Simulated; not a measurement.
A structure relaxed at PBE-D4/def2-SVP, charge 0, singlet:

```xyz
19

Co   -1.477    0.373    0.380
C     0.522    0.135   -0.070
Se    1.888    1.462    0.164
C     3.379    0.325   -0.436
C    -0.244   -0.078   -1.276
C    -1.141   -1.149   -1.006
C    -0.889   -1.647    0.340
C     0.146   -0.869    0.913
H     4.295    0.942   -0.352
H     3.235    0.020   -1.490
H     3.473   -0.565    0.214
H    -0.158    0.506   -2.198
H    -1.896   -1.547   -1.696
H    -1.426   -2.472    0.822
H     0.576   -0.964    1.916
C    -3.201    0.322    0.495
O    -4.362    0.277    0.569
C    -1.390    1.936    1.112
O    -1.328    2.991    1.598
```

Q: Give its formula, name or SMILES.

A: Co(C5H4SeMe)(CO)2 (C8H7CoO2Se).

Q: Summarise the bond lengths by kind (pairs closer than 1.2 times the sum of covalent radii, bridged metal pairs left out).

A: 7 × C–Co 1.73 to 2.11 Å; 5 × C–C 1.42 to 1.46 Å; 2 × C–O 1.16 Å; 2 × C–Se 1.92 to 1.97 Å; 7 × C–H 1.10 to 1.11 Å. The metal has 7 neighbours: C 2.06 Å, C 2.11 Å, C 2.09 Å, C 2.10 Å, C 2.11 Å, C 1.73 Å, C 1.73 Å.

The restricted singlet is unstable towards broken spin symmetry in Hartree–Fock (as tested in another run); at PBE-D4/def2-SVP this wasn't settled.

Cost: the PBE-D4/def2-SVP relaxation behind this (19 atoms in its input) took 25 s of wall time on one NVIDIA H100 GPU, with 2 threads of AMD EPYC 7R13. Launch command: `dft run in.yaml --threads 2 --pin off --events-out ev --progress --plain --max-ram 22528MiB --backend cuda --devices 0, --max-vram 18GiB`. The host and GPU were shared with other jobs. The program was a development build.
